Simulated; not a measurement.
All-electron atom: Th78+ in [Ne] 3s1 7f1 (not the ground configuration). Calculated with a radial shooting solver on a logarithmic mesh with Libxc functionals: Dirac Kohn-Sham, PBE, spin-unpolarised, spherical densities, point nucleus; open shells fill j = l - 1/2 first.

Radial electron density D(r) = 4 pi r^2 rho(r):

| r (bohr) | D(r) (e/bohr) |
|---|---|
| 0.0005558 | 9.040 |
| 0.0006368 | 10.93 |
| 0.0007237 | 13.05 |
| 0.0008291 | 15.72 |
| 0.0009499 | 18.87 |
| 0.001088 | 22.59 |
| 0.001237 | 26.66 |
| 0.001417 | 31.67 |
| 0.001624 | 37.45 |
| 0.00186 | 44.03 |
| 0.002114 | 50.98 |
| 0.002422 | 59.18 |
| 0.002775 | 68.13 |
| 0.003179 | 77.71 |
| 0.003613 | 87.11 |
| 0.00414 | 97.22 |
| 0.004743 | 107.0 |
| 0.005434 | 116.1 |
| 0.006176 | 123.3 |
| 0.007075 | 129.1 |
| 0.008106 | 132.5 |
| 0.009287 | 133.0 |
| 0.01056 | 130.8 |
| 0.01209 | 126.0 |
| 0.01385 | 119.6 |
| 0.01587 | 112.9 |
| 0.01804 | 108.1 |
| 0.02067 | 106.1 |
| 0.02368 | 108.6 |
| 0.02713 | 115.6 |
| 0.03083 | 125.1 |
| 0.03533 | 135.3 |
| 0.04047 | 141.8 |
| 0.04637 | 140.6 |
| 0.0527 | 130.6 |
| 0.06038 | 111.1 |
| 0.06917 | 86.02 |
| 0.07925 | 60.66 |
| 0.09007 | 40.85 |
| 0.1032 | 26.38 |
| 0.1182 | 18.02 |
| 0.1355 | 13.25 |
| 0.154 | 9.820 |
| 0.1764 | 6.343 |
| 0.2021 | 3.367 |
| 0.2315 | 1.569 |
| 0.2631 | 0.9974 |
| 0.3015 | 0.8591 |
| 0.3454 | 0.4505 |
| 0.3957 | 0.01316 |
| 0.4497 | 0.3174 |
| 0.5152 | 1.006 |
| 0.5903 | 0.7143 |
| 0.6763 | 0.01041 |
| 0.7686 | 0.6131 |
| 0.8806 | 1.911 |
| 1.009 | 1.884 |
| 1.156 | 0.8830 |
| 1.314 | 0.2363 |
| 1.505 | 0.03024 |
| 1.724 | 0.001885 |

D(r) has 4 maxima, at r = 0.00885, 0.0425, 0.536, 0.939 bohr, and minima at 0.0207, 0.402, 0.687 bohr, inside which lie 2.17, 11.12, 11.27 electrons.

Run time: the calculation behind this needed 0.07 s of wall time on one thread (processor not recorded).
